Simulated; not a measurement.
The numbers below are computed, except where a source is named.
Ar, 18 electrons, occupied as [Ar]. Level of theory: Dirac Kohn-Sham, LDA (Slater exchange, Perdew-Wang correlation), spin-unpolarised, spherical densities, point nucleus (a radial shooting solver on a logarithmic mesh with Libxc functionals).

Unscreened Slater integrals over Kohn-Sham orbitals (hartree). Large and small components are both included.

integral            value
F0(3p3/2,3p3/2)   0.54556
F2(3p3/2,3p3/2)   0.26739
F0(3p3/2,3p1/2)   0.54734
G2(3p3/2,3p1/2)   0.26823
F0(3p3/2,3s1/2)   0.58859
G1(3p3/2,3s1/2)   0.38208
F0(3p3/2,2p3/2)   0.75785
F2(3p3/2,2p3/2)   0.12489
G0(3p3/2,2p3/2)  0.048826
G2(3p3/2,2p3/2)  0.049153
F0(3p1/2,3p1/2)   0.54914
F0(3p1/2,3s1/2)   0.59079
G1(3p1/2,3s1/2)   0.38416
F0(3p1/2,2p3/2)   0.76238
G2(3p1/2,2p3/2)  0.049420
F0(3s1/2,3s1/2)   0.64192
F0(3s1/2,2p3/2)   0.86120
G1(3s1/2,2p3/2)  0.063800
F0(2p3/2,2p3/2)    2.4236
F2(2p3/2,2p3/2)    1.1267

Time and hardware: the run behind this took 0.1 s (wall time) on one thread (processor not recorded).
